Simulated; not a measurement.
All-electron atom: Cf84+ in [Ne] 3s2 3p2. Method: scalar-relativistic Kohn-Sham, BLYP, spin-polarised, spherical densities, finite nucleus; open shells are filled with parallel spins first (spin-orbit coupling, left out, can overturn this in heavy ions); Fermi nuclear charge, rms radius 5.84 fm (estimated from 0.836 A^(1/3) + 0.57 fm); computed with a radial shooting solver on a logarithmic mesh with Libxc functionals. Some entries of the table are withheld. Estimate them.

orbital,occ.,eigenvalue (hartree),<r> (bohr)
1s up,1,-5289.356,0.01239
1s down,1,-5288.937,0.01239
2s up,1,-1251.487,0.05150
2s down,1,-1251.170,0.05149
2p up,3,-1072.323,0.04869
2p down,3,-1071.891,0.04868
3s up,1,-504.2110,0.1260
3s down,1,-502.7824,0.1260
3p up,2,-452.8302,(1)
3p down,0,-451.4172,(2)

Answer. 
(1) 3p up <r> (bohr): 0.1286
(2) 3p down <r> (bohr): 0.1287

Run time: the calculation behind this took 0.1 s on one thread (processor not recorded).
